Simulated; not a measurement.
Reactions of CH$_{5}$BClFOSi, SMILES `OC(F)B([SiH3])Cl`.

Gas-phase electronic energies from the program, PBE0-D4/def2-TZVP geometries. CBS: MP2 limit from def2 TZ/QZ plus the TZ coupled-cluster correction, frozen cores. This one scheme is used for every species. DFT in def2-TZVPP. Elements past krypton have def2 core potentials. For Sc, Te outer-core shells are correlated without core-valence functions, which leaves a few kJ/mol of doubt a bond. Scalar relativity is left out up to krypton. One conformer a species, not always the lowest.

| reaction | CCSD(T)/CBS(def2) (kJ/mol) |
| --- | --- |
| `OC(F)B([SiH3])Cl` + `NC(O)(O)F` → `OC(O)(F)N[SiH3]` + `OC(F)BCl` | -55 |
| `OC(F)B([SiH3])Cl` + H₂Te → `OC(F)[TeH]` + `[SiH3]BCl` | 33 |
| `OC(F)B([SiH3])Cl` + H–F → `OC(F)F` + `[SiH3]BCl` | ? |
| `OC(F)B([SiH3])Cl` + `N[SiH](N)[SiH3]` → `N[Si](N)([SiH3])[SiH3]` + `OC(F)BCl` | -10 |
| `OC(F)B([SiH3])Cl` + `NC(N)O` → `NC(O)N[SiH3]` + `OC(F)BCl` | -60 |
| `OC(F)B([SiH3])Cl` + `[OH][Sc]([F])[F]` → `[F][Sc]([F])[O][SiH3]` + `OC(F)BCl` | -125 |
| `OC(F)B([SiH3])Cl` + H₂S → `[SiH3]S` + `OC(F)BCl` | -68 |
| `OC(F)B([SiH3])Cl` + `CBO` → `OB([SiH3])Cl` + `CBC(O)F` | ? |

(1) Fill in the missing values. (An estimate is asked.)

Largest T1 diagnostic: 0.017, for `[OH][Sc]([F])[F]`.

## Answers

(1) Computed: `OC(F)B([SiH3])Cl` + H–F → `OC(F)F` + `[SiH3]BCl`: +14.9 kJ/mol; `OC(F)B([SiH3])Cl` + `CBO` → `OB([SiH3])Cl` + `CBC(O)F`: +5.6 kJ/mol.

Wall-clock times of runs on species here (2 to 15 atoms): PBE0-D4/def2-TZVPP single point (20 runs), 0.15 to 5.5 s each on 2 to 4 threads, plus one NVIDIA H100 GPU for one of the runs; PBE0-D4/def2-TZVP vibrational analysis (16 runs), 1.2 s to 3.2 min each on 2 to 4 threads. They ran on various AMD EPYC and Arm Neoverse processors (where recorded). Some hosts and some GPUs were shared, and the program was a development build.
